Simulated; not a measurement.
**Which isomer of C3H8AlF gives these data?**

These gas-phase data were calculated for one isomer of C3H8AlF at B3LYP-D3(BJ)/def2-SVP (harmonic, unscaled wavenumbers; equilibrium rotational constants with average atomic masses):

```
rotational constants            : 5.77, 2.317, 1.705 GHz
all wavenumbers above 1500 cm⁻¹ : 3115, 3103, 3097, 3090, 3026, 3019, 3017, 2992
```

Candidates:

(1) `C[CH2][Al]([CH3])[F]`, a singlet
(2) `CC[CH2][AlH][F]`, a singlet

Assign the data to one candidate and say why.

Candidate (1). No mode falls between 1700 and 2050 cm⁻¹, where the Al–H stretch of (2) would stand.

The same quantities for all candidates:

```tsv
	rotational constants (GHz)	wavenumbers above 1500 cm⁻¹	E above the lowest, B3LYP-D3(BJ)/def2-SVP (kcal/mol)
(1)	5.77, 2.317, 1.705	3115, 3103, 3097, 3090, 3026, 3019, 3017, 2992	0.0
(2)	5.779, 2.386, 1.933	3107, 3091, 3058, 3032, 3017, 3014, 2994, 1954	8.8
```

Harmonic stretches to hydrogen usually lie a few per cent above observed fundamentals. Each candidate is one conformer. Programs: an electronic-structure code.

Time and hardware: 4 timed runs behind this (inputs of 13 atoms) took 41 s to 2.8 min of wall time each, on 2 threads of Arm Neoverse V1. Launch command: `dft run input.yaml --threads 2 --pin off --max-ram 4350MiB --events-out events.jsonl --progress --plain --runs-dir runs`. The hosts were shared with other jobs. The program was a development build.
